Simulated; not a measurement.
**Two structures, one formula**

Two relaxed structures of C2H4BCl, singlet (PBE0-D4/def2-TZVP; forces vanish, vibrations not checked).

A:

```
8
angstrom
B -0.8718 0.2669 -1.4280
C 0.2133 0.4511 -0.5947
C 0.4533 -0.0945 0.7843
Cl -2.1783 0.0636 -2.4690
H 1.0000 1.0842 -1.0082
H 0.5825 0.7124 1.5123
H 1.3598 -0.7069 0.8154
H -0.3746 -0.7165 1.1276
```

B:

```xyz
8
angstrom
B 0.1268 1.0809 -1.2504
C -0.1764 0.0724 -0.3566
C 0.2232 -0.4712 0.9559
Cl -1.5037 -0.7623 -1.2050
H 0.3390 1.9155 -2.0471
H 1.0399 0.1227 1.3715
H 0.5624 -1.5079 0.8682
H -0.6113 -0.4502 1.6635
```

Basis: def2-TZVPP; cores frozen in the correlated methods. B3LYP uses VWN-RPA correlation.

Question: Which structure is lower at CCSD(T), and by how much? (To be estimated.)

Answer: Computed: A, by 144.2 kJ/mol (electronic energy, against the other). By their contacts, A is C₂H₄BCl ([CH3][CH][B][Cl]) and B is C₂H₄BCl ([BH][C]([CH3])[Cl]).

All methods give the same order:

```
   method  E(B) − E(A) (kJ/mol)
   PBE-D4                 140.4
r2SCAN-D4                 145.4
  PBE0-D4                 144.2
 B3LYP-D4                 140.9
  wB97M-V                 142.7
       HF                 147.4
      MP2                 146.8
     CCSD                 145.8
  CCSD(T)                 144.2
```

T1 diagnostic: at most 0.013.

Labels in which every atom is bracketed show which atoms are joined, not bond orders.

For scale, one of the runs: CCSD(T)/def2-TZVPP, 191 basis functions, launched by `dft run in.yaml --threads 2 --pin off --events-out ev --progress --plain --max-ram 4352MiB`. The run took 17 s on 2 CPU threads of an AMD EPYC 9R45 (shared host), with 2.1 GiB of host memory at its peak.
